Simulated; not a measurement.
The gradient vanishes at this geometry of Cd(OH)2.

```xyz
5

Cd     0.0000     0.0000     0.0000
O      1.9797     0.0000    -0.0415
H      2.3289     0.0000     0.8668
O     -1.9798     0.0000     0.0415
H     -2.3289     0.0000    -0.8668
```
Charge 0, spin multiplicity 1.

Problem. Is this stationary point a minimum or a saddle point for PBE-D3(BJ)/def2-TZVP with def2 ECPs, restricted as run? Give the evidence from the Hessian.

Solution. First-order saddle, 158i cm⁻¹. Modes (cm⁻¹): 158i, 138, 144, 512, 610, 806, 839, 3708, 3708. The lowest imaginary mode moves mainly H3, H5. Stepping along it and relaxing lowers the energy by 0.020 eV: the bonds are kept, in a shape that is bent, 174° (that point against this one: another conformation or arrangement), and the point group is then C2 (minimum). The finite-difference Hessian keeps the D3 coordination weights fixed.
